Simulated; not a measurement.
Molecular dynamics of C3H11FSi

The input (input.yaml):

```yaml
crystal:
  periodic: [false, false, false]
  atoms:
    - { symbol: Si, position_ang: [0.605994, 0.153712, -0.184995] }
    - { symbol: F, position_ang: [1.638431, -1.249947, 0.773616] }
    - { symbol: C, position_ang: [0.3155, -1.111195, -1.532777] }
    - { symbol: C, position_ang: [-0.659986, 1.51861, -0.552235] }
    - { symbol: H, position_ang: [1.860783, 0.923709, -0.140725] }
    - { symbol: H, position_ang: [0.687481, -0.859038, 1.352126] }
    - { symbol: C, position_ang: [-0.404173, -0.203226, 1.706532] }
    - { symbol: H, position_ang: [1.215677, -1.678814, -1.74281] }
    - { symbol: H, position_ang: [-0.03682, -0.638512, -2.446529] }
    - { symbol: H, position_ang: [-0.447801, -1.822111, -1.219317] }
    - { symbol: H, position_ang: [-0.655401, 2.319933, 0.183562] }
    - { symbol: H, position_ang: [-0.393335, 1.964, -1.511997] }
    - { symbol: H, position_ang: [-1.680159, 1.149115, -0.640015] }
    - { symbol: H, position_ang: [-1.383692, -0.399059, 1.286677] }
    - { symbol: H, position_ang: [-0.307213, -0.871644, 2.567626] }
    - { symbol: H, position_ang: [-0.355188, 0.804467, 2.101161] }
basis:
  gaussian: { orbitals: "6-31G*" }
hamiltonian:
  xc: { name: BHLYP }
md:
  timestep: 0.5
  n_steps: 200
  ensemble: nve
  temperature: 100.0
  initial_velocities: maxwell_boltzmann
  seed: 3740
```

Run as:

```bash
$ dft run input.yaml --threads 2 --pin off --max-ram 3072MiB --backend cpu --events-out ev --progress --plain --runs-dir out
```

It starts at the highest image of a converged band. Of that band: Neighbouring images differ by up to 2.7 eV, so the band resolves the path poorly. A vibrational analysis at the climbing image gives one clearly imaginary mode, 1220i cm⁻¹: a first-order saddle point.

Output, in part (one step line in 3, the closing report, with atoms numbered from 0):

```
md step     0: t =     0.00 fs  T =   100.0 K  F+E_penalty+E_count = -13880.00660939 eV  E_kin = 0.180964 eV  conserved = -13879.82564539 eV  (26 SCF iters)
md step     3: t =     1.50 fs  T =    81.3 K  F+E_penalty+E_count = -13879.97224684 eV  E_kin = 0.147135 eV  conserved = -13879.82511172 eV  (25 SCF iters)
md step     6: t =     3.00 fs  T =    57.9 K  F+E_penalty+E_count = -13879.92949629 eV  E_kin = 0.104856 eV  conserved = -13879.82464068 eV  (24 SCF iters)
md step     9: t =     4.50 fs  T =    61.2 K  F+E_penalty+E_count = -13879.93580830 eV  E_kin = 0.110797 eV  conserved = -13879.82501156 eV  (24 SCF iters)
md step    12: t =     6.00 fs  T =    71.2 K  F+E_penalty+E_count = -13879.95402343 eV  E_kin = 0.128917 eV  conserved = -13879.82510629 eV  (29 SCF iters)
md step    15: t =     7.50 fs  T =    83.1 K  F+E_penalty+E_count = -13879.97513349 eV  E_kin = 0.150297 eV  conserved = -13879.82483607 eV  (29 SCF iters)
md step    18: t =     9.00 fs  T =   114.2 K  F+E_penalty+E_count = -13880.03182979 eV  E_kin = 0.206684 eV  conserved = -13879.82514572 eV  (29 SCF iters)
md step    21: t =    10.50 fs  T =   155.8 K  F+E_penalty+E_count = -13880.10699403 eV  E_kin = 0.281904 eV  conserved = -13879.82509005 eV  (29 SCF iters)
md step    24: t =    12.00 fs  T =   206.1 K  F+E_penalty+E_count = -13880.19829818 eV  E_kin = 0.372879 eV  conserved = -13879.82541902 eV  (30 SCF iters)
md step    27: t =    13.50 fs  T =   246.2 K  F+E_penalty+E_count = -13880.27092931 eV  E_kin = 0.445475 eV  conserved = -13879.82545409 eV  (29 SCF iters)
md step    30: t =    15.00 fs  T =   273.8 K  F+E_penalty+E_count = -13880.32053110 eV  E_kin = 0.495453 eV  conserved = -13879.82507791 eV  (29 SCF iters)
md step    33: t =    16.50 fs  T =   314.1 K  F+E_penalty+E_count = -13880.39347112 eV  E_kin = 0.568368 eV  conserved = -13879.82510302 eV  (29 SCF iters)
md step    36: t =    18.00 fs  T =   363.5 K  F+E_penalty+E_count = -13880.48343054 eV  E_kin = 0.657732 eV  conserved = -13879.82569821 eV  (29 SCF iters)
md step    39: t =    19.50 fs  T =   399.5 K  F+E_penalty+E_count = -13880.54762889 eV  E_kin = 0.722976 eV  conserved = -13879.82465332 eV  (29 SCF iters)
md step    42: t =    21.00 fs  T =   467.2 K  F+E_penalty+E_count = -13880.67142076 eV  E_kin = 0.845413 eV  conserved = -13879.82600798 eV  (29 SCF iters)
md step    45: t =    22.50 fs  T =   501.0 K  F+E_penalty+E_count = -13880.73241571 eV  E_kin = 0.906655 eV  conserved = -13879.82576107 eV  (29 SCF iters)
md step    48: t =    24.00 fs  T =   511.6 K  F+E_penalty+E_count = -13880.75034039 eV  E_kin = 0.925867 eV  conserved = -13879.82447357 eV  (23 SCF iters)
md step    51: t =    25.50 fs  T =   574.2 K  F+E_penalty+E_count = -13880.86486331 eV  E_kin = 1.039021 eV  conserved = -13879.82584211 eV  (28 SCF iters)
md step    54: t =    27.00 fs  T =   609.8 K  F+E_penalty+E_count = -13880.92940357 eV  E_kin = 1.103514 eV  conserved = -13879.82588992 eV  (28 SCF iters)
md step    57: t =    28.50 fs  T =   624.8 K  F+E_penalty+E_count = -13880.95513950 eV  E_kin = 1.130658 eV  conserved = -13879.82448177 eV  (28 SCF iters)
md step    60: t =    30.00 fs  T =   680.6 K  F+E_penalty+E_count = -13881.05797045 eV  E_kin = 1.231675 eV  conserved = -13879.82629524 eV  (28 SCF iters)
md step    63: t =    31.50 fs  T =   694.1 K  F+E_penalty+E_count = -13881.08118914 eV  E_kin = 1.256053 eV  conserved = -13879.82513578 eV  (28 SCF iters)
md step    66: t =    33.00 fs  T =   720.4 K  F+E_penalty+E_count = -13881.12876591 eV  E_kin = 1.303664 eV  conserved = -13879.82510191 eV  (29 SCF iters)
md step    69: t =    34.50 fs  T =   760.5 K  F+E_penalty+E_count = -13881.20244944 eV  E_kin = 1.376161 eV  conserved = -13879.82628843 eV  (28 SCF iters)
md step    72: t =    36.00 fs  T =   759.4 K  F+E_penalty+E_count = -13881.19896209 eV  E_kin = 1.374283 eV  conserved = -13879.82467886 eV  (28 SCF iters)
md step    75: t =    37.50 fs  T =   782.1 K  F+E_penalty+E_count = -13881.24151371 eV  E_kin = 1.415373 eV  conserved = -13879.82614088 eV  (29 SCF iters)
md step    78: t =    39.00 fs  T =   773.8 K  F+E_penalty+E_count = -13881.22557428 eV  E_kin = 1.400375 eV  conserved = -13879.82519883 eV  (29 SCF iters)
md step    81: t =    40.50 fs  T =   777.9 K  F+E_penalty+E_count = -13881.23219705 eV  E_kin = 1.407633 eV  conserved = -13879.82456454 eV  (23 SCF iters)
md step    84: t =    42.00 fs  T =   830.2 K  F+E_penalty+E_count = -13881.32856235 eV  E_kin = 1.502275 eV  conserved = -13879.82628758 eV  (29 SCF iters)
md step    87: t =    43.50 fs  T =   836.1 K  F+E_penalty+E_count = -13881.33810433 eV  E_kin = 1.512956 eV  conserved = -13879.82514861 eV  (27 SCF iters)
md step    90: t =    45.00 fs  T =   855.8 K  F+E_penalty+E_count = -13881.37377192 eV  E_kin = 1.548761 eV  conserved = -13879.82501043 eV  (28 SCF iters)
md step    93: t =    46.50 fs  T =   897.8 K  F+E_penalty+E_count = -13881.45086591 eV  E_kin = 1.624681 eV  conserved = -13879.82618480 eV  (28 SCF iters)
md step    96: t =    48.00 fs  T =   898.4 K  F+E_penalty+E_count = -13881.45062176 eV  E_kin = 1.625840 eV  conserved = -13879.82478153 eV  (29 SCF iters)
md step    99: t =    49.50 fs  T =   931.9 K  F+E_penalty+E_count = -13881.51172577 eV  E_kin = 1.686339 eV  conserved = -13879.82538646 eV  (28 SCF iters)
md step   102: t =    51.00 fs  T =   961.6 K  F+E_penalty+E_count = -13881.56643492 eV  E_kin = 1.740239 eV  conserved = -13879.82619561 eV  (28 SCF iters)
md step   105: t =    52.50 fs  T =   953.5 K  F+E_penalty+E_count = -13881.55022391 eV  E_kin = 1.725477 eV  conserved = -13879.82474688 eV  (28 SCF iters)
md step   108: t =    54.00 fs  T =   963.6 K  F+E_penalty+E_count = -13881.56997812 eV  E_kin = 1.743719 eV  conserved = -13879.82625961 eV  (28 SCF iters)
md step   111: t =    55.50 fs  T =   932.8 K  F+E_penalty+E_count = -13881.51306749 eV  E_kin = 1.688074 eV  conserved = -13879.82499373 eV  (25 SCF iters)
md step   114: t =    57.00 fs  T =   920.9 K  F+E_penalty+E_count = -13881.49158768 eV  E_kin = 1.666467 eV  conserved = -13879.82512109 eV  (24 SCF iters)
md step   117: t =    58.50 fs  T =   920.1 K  F+E_penalty+E_count = -13881.49147250 eV  E_kin = 1.665102 eV  conserved = -13879.82637038 eV  (27 SCF iters)
md step   120: t =    60.00 fs  T =   872.2 K  F+E_penalty+E_count = -13881.40270946 eV  E_kin = 1.578387 eV  conserved = -13879.82432209 eV  (28 SCF iters)
md step   123: t =    61.50 fs  T =   874.6 K  F+E_penalty+E_count = -13881.40834926 eV  E_kin = 1.582636 eV  conserved = -13879.82571350 eV  (28 SCF iters)
md step   126: t =    63.00 fs  T =   869.6 K  F+E_penalty+E_count = -13881.39932462 eV  E_kin = 1.573585 eV  conserved = -13879.82573931 eV  (28 SCF iters)
md step   129: t =    64.50 fs  T =   845.3 K  F+E_penalty+E_count = -13881.35424527 eV  E_kin = 1.529748 eV  conserved = -13879.82449711 eV  (24 SCF iters)
md step   132: t =    66.00 fs  T =   871.6 K  F+E_penalty+E_count = -13881.40303723 eV  E_kin = 1.577214 eV  conserved = -13879.82582358 eV  (28 SCF iters)
md step   135: t =    67.50 fs  T =   875.2 K  F+E_penalty+E_count = -13881.40933486 eV  E_kin = 1.583792 eV  conserved = -13879.82554315 eV  (29 SCF iters)
md step   138: t =    69.00 fs  T =   873.9 K  F+E_penalty+E_count = -13881.40626511 eV  E_kin = 1.581408 eV  conserved = -13879.82485718 eV  (29 SCF iters)
md step   141: t =    70.50 fs  T =   897.0 K  F+E_penalty+E_count = -13881.44925551 eV  E_kin = 1.623202 eV  conserved = -13879.82605382 eV  (29 SCF iters)
md step   144: t =    72.00 fs  T =   887.8 K  F+E_penalty+E_count = -13881.43146810 eV  E_kin = 1.606578 eV  conserved = -13879.82489050 eV  (29 SCF iters)
md step   147: t =    73.50 fs  T =   903.4 K  F+E_penalty+E_count = -13881.46036442 eV  E_kin = 1.634819 eV  conserved = -13879.82554513 eV  (29 SCF iters)
md step   150: t =    75.00 fs  T =   905.0 K  F+E_penalty+E_count = -13881.46390053 eV  E_kin = 1.637743 eV  conserved = -13879.82615801 eV  (28 SCF iters)
md step   153: t =    76.50 fs  T =   871.7 K  F+E_penalty+E_count = -13881.40184414 eV  E_kin = 1.577492 eV  conserved = -13879.82435235 eV  (29 SCF iters)
md step   156: t =    78.00 fs  T =   878.9 K  F+E_penalty+E_count = -13881.41681462 eV  E_kin = 1.590461 eV  conserved = -13879.82635335 eV  (29 SCF iters)
md step   159: t =    79.50 fs  T =   842.5 K  F+E_penalty+E_count = -13881.34982159 eV  E_kin = 1.524648 eV  conserved = -13879.82517377 eV  (29 SCF iters)
md step   162: t =    81.00 fs  T =   817.7 K  F+E_penalty+E_count = -13881.30430134 eV  E_kin = 1.479683 eV  conserved = -13879.82461860 eV  (24 SCF iters)
md step   165: t =    82.50 fs  T =   837.4 K  F+E_penalty+E_count = -13881.34164371 eV  E_kin = 1.515381 eV  conserved = -13879.82626317 eV  (29 SCF iters)
md step   168: t =    84.00 fs  T =   815.4 K  F+E_penalty+E_count = -13881.30039339 eV  E_kin = 1.475525 eV  conserved = -13879.82486796 eV  (29 SCF iters)
md step   171: t =    85.50 fs  T =   815.0 K  F+E_penalty+E_count = -13881.30039414 eV  E_kin = 1.474911 eV  conserved = -13879.82548280 eV  (28 SCF iters)
md step   174: t =    87.00 fs  T =   813.6 K  F+E_penalty+E_count = -13881.29823797 eV  E_kin = 1.472239 eV  conserved = -13879.82599876 eV  (29 SCF iters)
md step   177: t =    88.50 fs  T =   778.2 K  F+E_penalty+E_count = -13881.23315787 eV  E_kin = 1.408337 eV  conserved = -13879.82482049 eV  (29 SCF iters)
md step   180: t =    90.00 fs  T =   775.3 K  F+E_penalty+E_count = -13881.22854880 eV  E_kin = 1.402951 eV  conserved = -13879.82559772 eV  (29 SCF iters)
md step   183: t =    91.50 fs  T =   762.6 K  F+E_penalty+E_count = -13881.20552474 eV  E_kin = 1.380029 eV  conserved = -13879.82549564 eV  (29 SCF iters)
md step   186: t =    93.00 fs  T =   754.0 K  F+E_penalty+E_count = -13881.18914483 eV  E_kin = 1.364527 eV  conserved = -13879.82461742 eV  (29 SCF iters)
md step   189: t =    94.50 fs  T =   779.4 K  F+E_penalty+E_count = -13881.23663707 eV  E_kin = 1.410362 eV  conserved = -13879.82627464 eV  (29 SCF iters)
md step   192: t =    96.00 fs  T =   764.4 K  F+E_penalty+E_count = -13881.20802581 eV  E_kin = 1.383267 eV  conserved = -13879.82475892 eV  (30 SCF iters)
md step   195: t =    97.50 fs  T =   784.5 K  F+E_penalty+E_count = -13881.24490941 eV  E_kin = 1.419695 eV  conserved = -13879.82521414 eV  (29 SCF iters)
md step   198: t =    99.00 fs  T =   812.5 K  F+E_penalty+E_count = -13881.29670309 eV  E_kin = 1.470253 eV  conserved = -13879.82644982 eV  (29 SCF iters)
md step   200: t =   100.00 fs  T =   796.6 K  F+E_penalty+E_count = -13881.26656327 eV  E_kin = 1.441544 eV  conserved = -13879.82501958 eV  (25 SCF iters)
Total energy: -13881.26672097 eV, -510.1271429353 hartree
Atom 0 at    -0.114193     0.759904    -0.228613 Å, force     1.236224    -0.223077     0.222423 eV/Å
Atom 1 at     3.123355    -2.880783     1.329118 Å, force    -0.635104    -0.882105     1.576771 eV/Å
Atom 2 at     0.224942    -0.812360    -1.156073 Å, force    -0.938215    -0.370489    -0.112459 eV/Å
Atom 3 at    -1.001926     2.056485    -1.234699 Å, force    -0.114721    -0.267033    -0.243638 eV/Å
Atom 4 at     1.266814     1.368450    -0.090053 Å, force    -0.463615    -0.119657     0.443455 eV/Å
Atom 5 at     3.386704    -2.457572     0.587663 Å, force     0.581507     0.923787    -1.612393 eV/Å
Atom 6 at    -0.725323     0.029746     1.424302 Å, force    -0.241153     0.357708     0.134164 eV/Å
Atom 7 at     0.695398    -1.464043    -0.418322 Å, force    -0.042686    -0.217537    -0.354210 eV/Å
Atom 8 at     0.862195    -0.717245    -2.015868 Å, force     0.214076     0.016186    -0.361515 eV/Å
Atom 9 at    -0.743416    -1.246402    -1.471515 Å, force     0.666672    -0.108430     0.124450 eV/Å
Atom 10 at    -1.030487     2.996501    -0.698604 Å, force    -0.076995     0.207438    -0.070674 eV/Å
Atom 11 at    -0.411733     2.185792    -2.159422 Å, force    -0.336323     0.037633     0.473604 eV/Å
Atom 12 at    -2.012092     1.766469    -1.509802 Å, force    -0.064545     0.129816    -0.054863 eV/Å
Atom 13 at    -1.767895    -0.331405     1.453707 Å, force     0.497793     0.235488    -0.248422 eV/Å
Atom 14 at    -0.075771    -0.837564     1.613926 Å, force    -0.253528     0.395598     0.042128 eV/Å
Atom 15 at    -0.606530     0.730687     2.249758 Å, force    -0.029389    -0.115327     0.041181 eV/Å
Dipole moment:    -0.077625     0.184866    -0.297457 e Å
```

The run went to its last step. The conserved energy stayed within 0.095 meV per atom of its start (net change 0.039 meV per atom), so the integration is sound. The kinetic energy rose, since the run started high on the potential surface and went downhill. It ends in pieces (C3H10Si + FH), so much of that is their flight and rotation, not heat. A run of 0.1 ps of so small a system gives no equilibrium averages. The orbitals stay closed-shell, which can raise the energy where a bond breaks towards radicals; this wasn't checked here.

Between its relaxed ends the band would form Si1–C7, F2–H6 and break Si1–F2, H6–C7. These pairs go: Si1–C7 2.17 → 1.91 Å, F2–H6 1.18 → 0.89 Å, Si1–F2 1.99 → 5.11 Å, H6–C7 1.32 → 4.88 Å. In the last frame they stand as after the step (other bonds may differ from the relaxed reactants and products). It ends as C3H10Si + FH. Pairs count as bonded within 1.25 times the sum of covalent radii (0.12 Å more for H–H).

Last frame:

```xyz
16
Properties=species:S:1:pos:R:3
Si -0.114 0.760 -0.229
F 3.123 -2.881 1.329
C 0.225 -0.812 -1.156
C -1.002 2.057 -1.235
H 1.267 1.368 -0.090
H 3.387 -2.458 0.588
C -0.725 0.030 1.424
H 0.695 -1.464 -0.418
H 0.862 -0.717 -2.016
H -0.743 -1.246 -1.472
H -1.030 2.997 -0.699
H -0.412 2.186 -2.159
H -2.012 1.766 -1.510
H -1.768 -0.331 1.454
H -0.076 -0.838 1.614
H -0.607 0.731 2.250
```

Run time: 8 min on 2 threads of Intel(R) Xeon(R) Platinum 8488C (Sapphire Rapids), on a shared host, peak memory 0.25 GiB.
